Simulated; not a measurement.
Reactions of `C[CH](C)[AlH][Cl]`.

Isolated molecules relaxed with PBE0-D4/def2-TZVP; ΔE leaves out vibrations. CCSD(T)/CBS adds triple-zeta CCSD(T) − MP2 to the extrapolated MP2 energy (def2 sets, frozen cores). This one scheme is used for every species. Functionals use def2-TZVPP. Scalar relativity is left out up to krypton. One conformer a species, not always the lowest. Close contacts that the SMILES don't draw, and that count in the energies: Cl···Al 2.51 Å in `F[SiH]([AlH2])[AlH][Cl]`.

| reaction | ωB97X-V (eV) | ωB97M-V (eV) | PBE-D4 (eV) | CCSD(T)/CBS(def2) (eV) |
| --- | --- | --- | --- | --- |
| `C[CH](C)[AlH][Cl]` + `FC[SiH](F)[AlH2]` → `F[SiH]([AlH2])[AlH][Cl]` + `CC(C)CF` | -0.45 | -0.44 | -0.58 | -0.45 |
| `C[CH](C)[AlH][Cl]` + `[NH2][ZnH]` → `[NH2][Zn][AlH][Cl]` + `CCC` | -0.57 | -0.54 | -0.63 | -0.60 |
| `C[CH](C)[AlH][Cl]` + NH₃ → `CC(C)N` + `[AlH2][Cl]` | 0.42 | 0.47 | 0.51 | 0.48 |
| `C[CH](C)[AlH][Cl]` + `P[SiH2]CCl` → `P[SiH2][AlH][Cl]` + `CC(C)CCl` | -0.13 | -0.03 | -0.20 | -0.13 |
| `C[CH](C)[AlH][Cl]` + `CC(O)C#N` → `N#[C][AlH][Cl]` + `CC(C)C(C)O` | -0.72 | -0.72 | -0.56 | -0.80 |
| `C[CH](C)[AlH][Cl]` + `CCOBS` → `SB[O][AlH][Cl]` + `CCC(C)C` | -2.06 | -2.07 | -1.92 | -2.15 |

Largest T1 diagnostic: 0.016, for `[NH2][ZnH]`.

Wall-clock times of runs on species here: CCSD(T)/def2-TZVPP single point (17 runs), 0.85 s to 7 min each. They ran on 2 to 4 threads of various AMD EPYC, Arm Neoverse and Intel Xeon processors (where recorded), plus one NVIDIA H100 GPU for 2 of the runs. Some shared hosts and GPUs; development build.
